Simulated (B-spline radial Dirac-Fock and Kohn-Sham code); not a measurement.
Z = 110 (darmstadtium), transition energy 1450 keV. The computed values come from a radial finite-basis atomic code: a Dirac-Hartree-Slater potential of the neutral atom with a Latter tail (no hole, which puts coefficients of high multipoles low close above an edge), finite nucleus with surface currents. Subshells that would emit electrons below 1 keV are left out, and so is internal pair formation.

Q: A pure transition shows α(K) = 0.101, L1/L2 = 4.31 and L1/L3 = 153. What is its multipolarity?
A. E3
B. M4
C. E2
D. M1
E. M3
F. E1
G. M2
H. E4

A: G. For comparison, α(K), L1/L2, L1/L3 are E1 0.00331, 5.33, 26.9; E2 0.0114, 1.93, 32.5; E3 0.0240, 1.24, 32.7; E4 0.0408, 0.958, 26.9; M1 0.0496, 4.71, 490; M3 0.142, 3.48, 38.9; M4 0.193, 2.89, 15.9.
